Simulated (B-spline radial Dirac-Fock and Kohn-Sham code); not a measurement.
**Auger decay of the M2 hole in Th**

System: the Th atom, configuration 1s2 2s2 2p6 3s2 3p6 3d10 4s2 4p6 4d10 4f14 5s2 5p6 5d10 6s2 6p6 6d2 7s2.

The computed values come from a radial finite-basis atomic code: independent-particle radiative and Coulomb Auger rates from relativistic LDA hole-state orbitals, with Dirac-Fock energies. Kinetic energies are configuration averages from the vacuum level; the two-hole energies are estimated from single-hole states.

```csv
transition,kinetic energy (eV),width (meV),share (%)
M2-M4N2,111.2,828,5.8
M2-M5N2,269.3,924,6.4
M2-M4N3,318.6,614,4.3
M2-M3N6,387.1,485,3.4
M2-M3N7,397.7,406,2.8
M2-M4N4,574.1,281,2.0
M2-M4N5,611.1,418,2.9
M2-M4N6,949.6,2620,18.2
M2-M4N7,957.4,4120,28.6
M2-N2N5,2933.6,236,1.6
```

Coster-Kronig rates are the weakest part of this model and often come out 1.5 to 2.5 times too large. The listed channels hold 76 % of the non-radiative rate. Summed by principal shells, of 14.4 eV in all: MMN 79.9 %, MNN 9.1 %, MMO 7.3 %, MNO 2.2 %, MMP 1.1 %, MNP 0.3 %.
